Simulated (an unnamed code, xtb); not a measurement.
One start relaxed at several levels (xtb for GFN2-xTB, else the unnamed code in def2-TZVP; correlated levels with the program's default frozen cores; the unnamed code runs restricted): [BH(NH2)]+, start shape: bent 150.

```xyz
5

B     -0.1605     0.4273    -0.8628
H     -0.1263     1.4645    -1.4212
N      0.0476    -0.4321     0.4567
H     -0.1217    -1.4270     0.4976
H      0.3609    -0.0325     1.3298
```
Charge +1, spin multiplicity 1.

Bonds are judged by distance (1.2 times the sum of covalent radii, 1.32 for bridging hydrogen, 1.5 where pieces are held stiffly; atoms across a flat four-ring of two O, N, S or halogen bridges, and doubly bridged s-block atoms, are not joined).

```json
[
 {"level": "GFN2-xTB", "first stationary point": "minimum", "lowering from it (kcal/mol)": "0.0", "final structure": "same bonds, linear", "point group": "C2v", "B–N bonds (Å)": "1.294", "B–H bonds (Å)": "1.150", "N–H bonds (Å)": "1.026", "lowest mode (cm⁻¹)": "495", "rough cost (core-s, shared machine)": "-"},
 {"level": "HF", "first stationary point": "minimum", "lowering from it (kcal/mol)": "0.0", "final structure": "same bonds, linear", "point group": "C2v", "B–N bonds (Å)": "1.307", "B–H bonds (Å)": "1.164", "N–H bonds (Å)": "1.006", "lowest mode (cm⁻¹)": "625", "rough cost (core-s, shared machine)": "20"},
 {"level": "r2SCAN0", "first stationary point": "minimum", "lowering from it (kcal/mol)": "0.0", "final structure": "same bonds, linear", "point group": "C2v", "B–N bonds (Å)": "1.307", "B–H bonds (Å)": "1.168", "N–H bonds (Å)": "1.015 to 1.016", "lowest mode (cm⁻¹)": "576", "rough cost (core-s, shared machine)": "30"},
 {"level": "MP2", "first stationary point": "minimum", "lowering from it (kcal/mol)": "0.0", "final structure": "same bonds, linear", "point group": "C2v", "B–N bonds (Å)": "1.318", "B–H bonds (Å)": "1.170", "N–H bonds (Å)": "1.021", "lowest mode (cm⁻¹)": "563", "rough cost (core-s, shared machine)": "40"},
 {"level": "CCSD(T)", "first stationary point": "minimum", "lowering from it (kcal/mol)": "0.0", "final structure": "same bonds, linear", "point group": "C2v", "B–N bonds (Å)": "1.320", "B–H bonds (Å)": "1.173", "N–H bonds (Å)": "1.022", "lowest mode (cm⁻¹)": "565", "rough cost (core-s, shared machine)": "200"}
]
```
